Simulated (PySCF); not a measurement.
Record of a relaxation.

Te(CF3)2, C2F6Te.
Bonds: Te1–C2, Te1–C6, C2–F3, C2–F4, C2–F5, C6–F7, C6–F8, C6–F9.

Method: PBE0-D3(BJ)/def2-SVP geometry optimisation, gas phase, def2 core potentials past Kr (PySCF); density fitting, grid level 1; the optimiser is geomeTRIC in internal coordinates, started from a GFN2-xTB structure with every atom displaced at random (about 0.03 Å). The frame can shift and turn from step to step; on so coarse a grid that alone can change the energy by a few meV, and forces under 0.02 eV/Å are noise.

Step 0: E = -25636.1877 eV, largest atomic force 1.732 eV/Å
```
atom  x, y, z in Å  |  force x, y, z in eV/Å
Te1     0.064   -0.051   -1.570   -1.081   0.469  -0.701
C2      1.545   -0.030   -0.051    1.438   0.811   0.525
F3      1.468   -1.151    0.636    0.284  -0.100   0.442
F4      1.540    1.007    0.795   -0.674  -0.478  -0.113
F5      2.751    0.050   -0.652   -0.470  -0.537  -0.118
C6     -1.574    0.033   -0.057    1.307  -0.343   0.686
F7     -1.519    1.128    0.677    0.110   0.421  -0.032
F8     -1.381   -0.994    0.769   -0.136  -0.163   0.070
F9     -2.761   -0.061   -0.573   -0.779  -0.080  -0.760
```

Step 1: E = -25636.3187 eV, largest atomic force 0.804 eV/Å
```
atom  x, y, z in Å  |  force x, y, z in eV/Å
Te1    -0.013   -0.018   -1.590    0.232   0.120   0.041
C2      1.558   -0.032   -0.040    0.284   0.033  -0.045
F3      1.525   -1.138    0.683   -0.029  -0.126  -0.022
F4      1.488    0.990    0.809   -0.012  -0.118  -0.417
F5      2.735    0.011   -0.684   -0.409   0.112   0.238
C6     -1.555    0.028   -0.043    0.764  -0.183   0.173
F7     -1.475    1.143    0.668   -0.113  -0.126   0.159
F8     -1.387   -1.016    0.770   -0.265   0.348   0.012
F9     -2.743   -0.038   -0.600   -0.452  -0.061  -0.139
```

Step 2: E = -25636.3433 eV, largest atomic force 0.329 eV/Å
```
atom  x, y, z in Å  |  force x, y, z in eV/Å
Te1     0.005   -0.012   -1.589   -0.063  -0.012   0.162
C2      1.569   -0.045   -0.047   -0.027  -0.053  -0.188
F3      1.544   -1.152    0.679   -0.001   0.026  -0.024
F4      1.475    0.986    0.778    0.046  -0.003  -0.021
F5      2.735    0.016   -0.690   -0.036   0.032   0.123
C6     -1.546    0.030   -0.034    0.202  -0.099   0.240
F7     -1.483    1.136    0.694    0.021   0.017  -0.019
F8     -1.431   -1.005    0.794    0.019   0.097  -0.106
F9     -2.735   -0.025   -0.611   -0.161  -0.004  -0.167
```

Step 3: E = -25636.3468 eV, largest atomic force 0.143 eV/Å
```
atom  x, y, z in Å  |  force x, y, z in eV/Å
Te1    -0.004   -0.013   -1.577   -0.019  -0.027  -0.039
C2      1.567   -0.050   -0.055    0.017  -0.023  -0.092
F3      1.547   -1.157    0.670   -0.013  -0.020   0.008
F4      1.476    0.981    0.768   -0.017   0.074   0.099
F5      2.733    0.018   -0.692    0.054  -0.018  -0.017
C6     -1.543    0.032   -0.025    0.083  -0.022   0.115
F7     -1.480    1.140    0.699   -0.031  -0.014  -0.008
F8     -1.434   -1.000    0.802   -0.018   0.043  -0.036
F9     -2.730   -0.021   -0.617   -0.055   0.006  -0.031
```

Step 4: E = -25636.3476 eV, largest atomic force 0.049 eV/Å
```
atom  x, y, z in Å  |  force x, y, z in eV/Å
Te1    -0.007   -0.015   -1.575   -0.015  -0.008  -0.018
C2      1.573   -0.051   -0.061    0.018  -0.010  -0.015
F3      1.553   -1.161    0.661   -0.009  -0.028   0.006
F4      1.482    0.976    0.769   -0.005   0.035   0.029
F5      2.740    0.017   -0.697    0.001   0.001  -0.013
C6     -1.546    0.034   -0.019    0.019   0.017   0.042
F7     -1.488    1.145    0.702   -0.005  -0.016  -0.010
F8     -1.441   -0.995    0.810   -0.001   0.010  -0.009
F9     -2.732   -0.020   -0.616   -0.002   0.000  -0.011
```

Step 5: E = -25636.3477 eV, largest atomic force 0.025 eV/Å
```
atom  x, y, z in Å  |  force x, y, z in eV/Å
Te1    -0.011   -0.016   -1.574    0.001   0.000  -0.004
C2      1.574   -0.055   -0.064   -0.005   0.002  -0.002
F3      1.554   -1.168    0.653    0.007   0.007   0.001
F4      1.483    0.970    0.770    0.006  -0.017  -0.005
F5      2.739    0.017   -0.702   -0.008   0.000   0.005
C6     -1.545    0.038   -0.014   -0.007   0.023  -0.008
F7     -1.489    1.151    0.703    0.000  -0.009  -0.003
F8     -1.441   -0.988    0.817    0.002  -0.006   0.010
F9     -2.731   -0.018   -0.614    0.004   0.001   0.006
```

Task: Summarise the path.

Result: The energy falls by 0.1600 eV from step 0 to step 5; nine tenths of that is first reached at step 2. It falls at every step. The largest force goes from 1.732 to 0.025 eV/Å. Among the bonds Te1–C2 changes most, from 2.122 to 2.189 Å; the atoms move by 0.062 Å rms after alignment.

What follows is the cost of the whole optimisation. Hardware: an Arm Neoverse N1 with one thread, on a shared host. Cost: 1.7 min wall, 0.56 GiB resident at most.
